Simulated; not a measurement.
Molecular dynamics of C2H5BOS

Input:

```yaml
crystal:
  periodic: [false, false, false]
  atoms:
    - { symbol: C, position_ang: [-0.349699, -0.066022, -1.407342] }
    - { symbol: C, position_ang: [-0.616497, -0.968503, -0.428862] }
    - { symbol: S, position_ang: [0.461111, -1.386077, 0.932091] }
    - { symbol: B, position_ang: [0.859142, 0.28449, 1.50725] }
    - { symbol: O, position_ang: [0.416915, 1.450032, 0.957117] }
    - { symbol: H, position_ang: [-1.093831, 0.158204, -2.188717] }
    - { symbol: H, position_ang: [0.644699, 0.391665, -1.543088] }
    - { symbol: H, position_ang: [-1.601605, -1.474859, -0.423278] }
    - { symbol: H, position_ang: [1.52941, 0.352232, 2.472563] }
    - { symbol: H, position_ang: [-0.166544, 1.207738, 0.125266] }
basis:
  gaussian: { orbitals: STO-3G }
hamiltonian:
  xc: pbe
  dispersion: d4
md:
  timestep: 0.25
  n_steps: 266
  ensemble: nvt_nose_hoover
  temperature: 200.0
  initial_velocities: maxwell_boltzmann
  seed: 252554
  nose_hoover: { tau: 100.0, chain_length: 3 }
scf:
  lower_state_search: "off"
```

Launched with:

```bash
$ dft run input.yaml --threads 1 --pin off --max-ram 2048MiB --backend cpu --events-out ev --progress --plain --runs-dir out
```

It starts from a relaxed structure.

Output, in part (one step line in 9, the closing report, with atoms numbered from 0):

```
md step     0: t =     0.00 fs  T =   200.0 K  F+E_penalty+E_count = -15522.06586813 eV  E_kin = 0.206816 eV  conserved = -15521.85905213 eV  (14 SCF iters)
md step     9: t =     2.25 fs  T =   133.1 K  F+E_penalty+E_count = -15521.99646016 eV  E_kin = 0.137656 eV  conserved = -15521.85881003 eV  (15 SCF iters)
md step    18: t =     4.50 fs  T =    88.8 K  F+E_penalty+E_count = -15521.95072556 eV  E_kin = 0.091855 eV  conserved = -15521.85891404 eV  (14 SCF iters)
md step    27: t =     6.75 fs  T =    42.7 K  F+E_penalty+E_count = -15521.90285699 eV  E_kin = 0.044176 eV  conserved = -15521.85878321 eV  (14 SCF iters)
md step    36: t =     9.00 fs  T =    80.2 K  F+E_penalty+E_count = -15521.94163826 eV  E_kin = 0.082937 eV  conserved = -15521.85889850 eV  (15 SCF iters)
md step    45: t =    11.25 fs  T =   106.9 K  F+E_penalty+E_count = -15521.96897211 eV  E_kin = 0.110508 eV  conserved = -15521.85890464 eV  (14 SCF iters)
md step    54: t =    13.50 fs  T =   104.5 K  F+E_penalty+E_count = -15521.96617237 eV  E_kin = 0.108034 eV  conserved = -15521.85887210 eV  (14 SCF iters)
md step    63: t =    15.75 fs  T =   109.4 K  F+E_penalty+E_count = -15521.97092472 eV  E_kin = 0.113155 eV  conserved = -15521.85887759 eV  (14 SCF iters)
md step    72: t =    18.00 fs  T =   117.2 K  F+E_penalty+E_count = -15521.97855991 eV  E_kin = 0.121228 eV  conserved = -15521.85886379 eV  (14 SCF iters)
md step    81: t =    20.25 fs  T =   129.1 K  F+E_penalty+E_count = -15521.99033877 eV  E_kin = 0.133485 eV  conserved = -15521.85893976 eV  (14 SCF iters)
md step    90: t =    22.50 fs  T =    95.8 K  F+E_penalty+E_count = -15521.95527947 eV  E_kin = 0.099054 eV  conserved = -15521.85883824 eV  (14 SCF iters)
md step    99: t =    24.75 fs  T =    83.2 K  F+E_penalty+E_count = -15521.94187694 eV  E_kin = 0.086073 eV  conserved = -15521.85889398 eV  (14 SCF iters)
md step   108: t =    27.00 fs  T =    71.0 K  F+E_penalty+E_count = -15521.92869934 eV  E_kin = 0.073410 eV  conserved = -15521.85881527 eV  (15 SCF iters)
md step   117: t =    29.25 fs  T =   105.2 K  F+E_penalty+E_count = -15521.96359842 eV  E_kin = 0.108768 eV  conserved = -15521.85893731 eV  (13 SCF iters)
md step   126: t =    31.50 fs  T =    97.6 K  F+E_penalty+E_count = -15521.95488894 eV  E_kin = 0.100910 eV  conserved = -15521.85883888 eV  (15 SCF iters)
md step   135: t =    33.75 fs  T =   107.6 K  F+E_penalty+E_count = -15521.96453924 eV  E_kin = 0.111250 eV  conserved = -15521.85892210 eV  (13 SCF iters)
md step   144: t =    36.00 fs  T =    91.8 K  F+E_penalty+E_count = -15521.94723377 eV  E_kin = 0.094881 eV  conserved = -15521.85884386 eV  (13 SCF iters)
md step   153: t =    38.25 fs  T =    99.4 K  F+E_penalty+E_count = -15521.95441259 eV  E_kin = 0.102831 eV  conserved = -15521.85887237 eV  (14 SCF iters)
md step   162: t =    40.50 fs  T =   104.2 K  F+E_penalty+E_count = -15521.95830710 eV  E_kin = 0.107710 eV  conserved = -15521.85892018 eV  (14 SCF iters)
md step   171: t =    42.75 fs  T =    84.0 K  F+E_penalty+E_count = -15521.93642819 eV  E_kin = 0.086842 eV  conserved = -15521.85878971 eV  (14 SCF iters)
md step   180: t =    45.00 fs  T =   126.1 K  F+E_penalty+E_count = -15521.97897233 eV  E_kin = 0.130379 eV  conserved = -15521.85893895 eV  (13 SCF iters)
md step   189: t =    47.25 fs  T =   124.0 K  F+E_penalty+E_count = -15521.97527895 eV  E_kin = 0.128205 eV  conserved = -15521.85883285 eV  (14 SCF iters)
md step   198: t =    49.50 fs  T =   134.4 K  F+E_penalty+E_count = -15521.98462015 eV  E_kin = 0.138935 eV  conserved = -15521.85895942 eV  (13 SCF iters)
md step   207: t =    51.75 fs  T =    69.1 K  F+E_penalty+E_count = -15521.91573182 eV  E_kin = 0.071501 eV  conserved = -15521.85882025 eV  (13 SCF iters)
md step   216: t =    54.00 fs  T =    48.5 K  F+E_penalty+E_count = -15521.89376594 eV  E_kin = 0.050143 eV  conserved = -15521.85880885 eV  (12 SCF iters)
md step   225: t =    56.25 fs  T =    98.6 K  F+E_penalty+E_count = -15521.94462593 eV  E_kin = 0.101956 eV  conserved = -15521.85888945 eV  (13 SCF iters)
md step   234: t =    58.50 fs  T =   135.3 K  F+E_penalty+E_count = -15521.98092664 eV  E_kin = 0.139939 eV  conserved = -15521.85885793 eV  (14 SCF iters)
md step   243: t =    60.75 fs  T =   159.1 K  F+E_penalty+E_count = -15522.00333440 eV  E_kin = 0.164503 eV  conserved = -15521.85895189 eV  (14 SCF iters)
md step   252: t =    63.00 fs  T =   109.4 K  F+E_penalty+E_count = -15521.94971042 eV  E_kin = 0.113078 eV  conserved = -15521.85878358 eV  (15 SCF iters)
md step   261: t =    65.25 fs  T =   112.7 K  F+E_penalty+E_count = -15521.95161325 eV  E_kin = 0.116528 eV  conserved = -15521.85887556 eV  (14 SCF iters)
md step   266: t =    66.50 fs  T =   119.1 K  F+E_penalty+E_count = -15521.95717799 eV  E_kin = 0.123118 eV  conserved = -15521.85888128 eV  (14 SCF iters)
Total energy: -15521.95719957 eV, -570.4214059237 hartree
Atom 0 at    -0.341434    -0.042511    -1.386353 Å, force    -0.532178    -0.803876     0.317010 eV/Å
Atom 1 at    -0.644780    -0.990232    -0.430092 Å, force     0.849874     0.941989    -0.374045 eV/Å
Atom 2 at     0.472395    -1.389258     0.933509 Å, force    -0.619871     0.009966    -0.477902 eV/Å
Atom 3 at     0.853857     0.293060     1.507659 Å, force    -0.587783    -0.451994    -0.509918 eV/Å
Atom 4 at     0.415133     1.451655     0.942881 Å, force     0.079353     0.193718    -0.223802 eV/Å
Atom 5 at    -1.096323     0.143218    -2.186287 Å, force     0.505806     0.204968     0.280632 eV/Å
Atom 6 at     0.681372     0.377499    -1.511365 Å, force    -0.385833    -0.148854    -0.099986 eV/Å
Atom 7 at    -1.655800    -1.455329    -0.466617 Å, force     0.276001    -0.088084     0.231581 eV/Å
Atom 8 at     1.457121     0.271542     2.510775 Å, force     0.156248     0.451836     0.132081 eV/Å
Atom 9 at    -0.109641     1.260307     0.037247 Å, force     0.258384    -0.309670     0.724350 eV/Å
Dipole moment:    -0.232059    -0.037690    -0.344786 e Å
```

All steps were run. The conserved energy stayed within 0.032 meV per atom of its start (net change 0.017 meV per atom), so the integration is sound. The mean temperature of the second half is 46 % below the set value. A run of 0.067 ps of so small a system gives no equilibrium averages. Limits of this set-up: minimal basis.

The same pairs are bonded in the first frame and the last. Pairs count as bonded within 1.25 times the sum of covalent radii (0.12 Å more for H–H).

Last frame:

```xyz
10
Properties=species:S:1:pos:R:3
C -0.341 -0.043 -1.386
C -0.645 -0.990 -0.430
S 0.472 -1.389 0.933
B 0.854 0.293 1.508
O 0.415 1.452 0.943
H -1.096 0.143 -2.186
H 0.681 0.378 -1.511
H -1.656 -1.455 -0.467
H 1.457 0.272 2.511
H -0.110 1.260 0.037
```

Run time: 5.2 min on 1 thread of Arm Neoverse V2 (shared host), peak memory 0.081 GiB.
